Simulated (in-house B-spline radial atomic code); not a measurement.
Whole-atom quantities along the 47-electron series, configuration 1s2 2s2 2p6 3s2 3p6 3d10 4s2 4p6 4d10 4f5/2(1). Breit and QED terms are first order and not part of the total energy; the density at the nucleus is averaged over the nuclear charge. Computed with an all-electron radial atomic-structure program (B-spline basis): Dirac-Hartree-Fock, jj configuration that fills j = l - 1/2 first, finite nuclei.

```
  ion   Z  E/Z² (Eh)  Σ<r²> (bohr²)  n(0)/Z³ (bohr⁻³)  Lamb diamagnetic shielding (ppm)  repulsion over attraction  Breit energy (eV)  self-energy (eV)  vacuum polarisation (eV)
Re28+  75    -2.9053         4.9051            3.3568                           9266.38                    0.10965             479.51             401.4                   -73.375
Os29+  76    -2.9205         4.7017            3.4861                           9444.23                    0.10822             501.98            422.55                   -78.356
Ir30+  77    -2.9358         4.5106            3.6352                           9624.21                    0.10681             525.22            444.65                   -83.663
Pt31+  78    -2.9509         4.3308            3.7838                            9806.3                    0.10542             549.24            467.71                   -89.289
Au32+  79     -2.966         4.1615            3.9443                           9990.64                    0.10405             574.06             491.8                    -95.27
Hg33+  80    -2.9811         4.0018            4.1083                           10177.3                     0.1027             599.71            516.96                   -101.62
Tl34+  81    -2.9961         3.8509            4.2866                           10366.4                    0.10137              626.2            543.22                   -108.37
Pb35+  82    -3.0111         3.7083            4.4701                             10558                    0.10006             653.56            570.65                   -115.53
Bi36+  83    -3.0261         3.5733            4.6656                           10752.2                   0.098766             681.82            599.29                   -123.15
Po37+  84    -3.0411         3.4453            4.8634                           10949.2                   0.097489             710.98            629.18                   -131.23
At38+  85    -3.0561         3.3239               5.1                           11149.2                   0.096227             741.09            660.38                   -139.86
Rn39+  86    -3.0711         3.2086            5.2709                           11351.5                   0.094987             772.13            692.92                   -148.88
Fr40+  87    -3.0862          3.099            5.5194                           11557.5                   0.093757             804.19            726.91                   -158.61
Ra41+  88    -3.1012         2.9947            5.7714                           11766.7                   0.092542             837.26            762.41                   -168.94
Ac42+  89    -3.1164         2.8954             6.081                           11979.6                    0.09134             871.41            799.51                   -180.03
Th43+  90    -3.1315         2.8008            6.3131                           12195.2                   0.090157             906.57            838.24                   -191.58
Pa44+  91    -3.1468         2.7105            6.6821                           12415.7                   0.088979             942.92            878.75                   -204.21
 U45+  92    -3.1621         2.6243            6.9132                           12638.6                   0.087825             980.29            921.06                    -217.2
Np46+  93    -3.1775          2.542            7.3484                           12867.4                   0.086671            1018.98            965.39                   -231.59
Pu47+  94     -3.193         2.4632            7.6111                           13098.4                   0.085541            1058.73           1011.72                   -246.32
```

(1) With what power of Z does the column «Breit energy (eV)» change over this range?

Results:

(1) A fit of the logarithm of its size against log Z from Z = 75 to 94 has slope 3.51.

Cost: 20 timed runs behind this took 0.44 to 0.81 s of wall time each (median 0.69 s), on one thread (processor not recorded).
